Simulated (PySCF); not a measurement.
bifluoride (F2H), SMILES F.[F-] (of its parts, which are bonded in the computed structure), charge -1, multiplicity 1. Atoms are numbered in the order given.

```xyz
3

F      0.0000     0.0000     1.1504
H      0.0000     0.0000     0.0000
F      0.0000     0.0000    -1.1504
```
Charge -1, spin multiplicity 1.

The structure is a stationary point at B3LYP-D3(BJ)/def2-TZVPD.

Method: B3LYP-D3(BJ)/def2-TZVPD in PySCF 2.14.0.

Harmonic, unscaled wavenumbers; measured fundamentals usually lie a few per cent lower.

Modes within 1.5 cm⁻¹ of each other (mostly degenerate sets) share a row, with their intensities summed.

```tsv
mode	ν (cm⁻¹)	IR (km/mol)	moving atoms (share of kinetic energy)
1	619	0.0	F 100 %
2–3	1296	149.9	H 97 %
4	1323	3392.3	H 97 %
```
